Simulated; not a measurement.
Values are calculated unless marked as measured or tabulated.
The mean radii <r> (bohr) of the occupied orbitals of an atom or ion are listed with their occupations. Code: a radial shooting solver on a logarithmic mesh with Libxc functionals. Model: non-relativistic Kohn-Sham, TPSS, spin-polarised, spherical densities, point nucleus; meta-GGA in the generalised Kohn-Sham scheme.

| orbital | occ. | <r> |
|---|---|---|
| 1s up | 1 | 0.01591 |
| 1s down | 1 | 0.01591 |
| 2s up | 1 | 0.06591 |
| 2s down | 1 | 0.06590 |
| 2p up | 3 | 0.05556 |
| 2p down | 3 | 0.05555 |
| 3s up | 1 | 0.1551 |
| 3s down | 1 | 0.1552 |
| 3p up | 3 | 0.1460 |
| 3p down | 3 | 0.1461 |
| 3d up | 1 | 0.1250 |

Name the element and its charge. Open shells, if any, are filled with parallel spins first.

Answer. Z = 95, americium, charge +76: Am76+ in [Ar] 3d1. The 1s radius gives Z: for a bare nucleus <r> = 1.5/Z, 0.01579 bohr for Z = 95, and screening makes it slightly larger (0.01591 here). The occupations add up to 19, and the charge is Z minus that.

Cost: the run behind this took 0.1 s of wall time on one thread (processor not recorded).
